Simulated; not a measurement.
Values are calculated unless marked as measured or tabulated.
Fr+, 86 electrons, occupied as [Rn].

Code: a radial shooting solver on a logarithmic mesh with Libxc functionals. Model: scalar-relativistic Kohn-Sham, PBEsol, spin-unpolarised, spherical densities, point nucleus.

Energy parts (eV):
total: -659938.02
kinetic: 760388.06
electron-nucleus: -1658051.11
Hartree: 249197.84
exchange-correlation: -11472.80

Orbitals (lengths in bohr, moments of r in powers of bohr; <r^-3> diverges for s and p1/2; r(90%) holds 90 % of the orbital's charge):
orbital,occ.,eigenvalue (eV),<1/r>,r(90%),<r^4>,<r^-3>
1s,2,-101392.0,111.6,0.0272,2.618e-07,-
2s,2,-18552.95,26.25,0.0969,0.00003684,-
2p,6,-15678.28,22.50,0.0935,0.00003196,37600
3s,2,-4580.279,9.706,0.236,0.001309,-
3p,6,-3770.551,8.637,0.245,0.001507,8923
3d,10,-3008.880,8.064,0.230,0.001158,1039
4s,2,-1111.791,4.211,0.501,0.02744,-
4p,6,-846.8741,3.746,0.542,0.03743,2272
4d,10,-560.4870,3.380,0.581,0.04842,237.7
4f,14,-249.5299,3.019,0.622,0.06425,51.10
5s,2,-227.0920,1.843,1.06,0.5583,-
5p,6,-148.8033,1.589,1.21,0.9437,486.5
5d,10,-62.9092,1.272,1.52,2.346,38.35
6s,2,-33.8142,0.7391,2.52,17.66,-
6p,6,-17.4480,0.5715,3.26,49.03,61.83

The highest occupied level is 6p at -17.448 eV. For comparison, the ionisation energy in NIST's Atomic Spectra Database is 22 eV (semi-empirical). In exact Kohn-Sham theory the highest level is minus the ionisation energy, but local and semilocal functionals leave it too shallow, through self-interaction and a potential that decays too fast; potentials with the right tail come closer.

Beside tabulated values, note that scalar-relativistic runs lack spin-orbit coupling.

The run behind this took 0.15 s of wall time on one thread (processor not recorded).
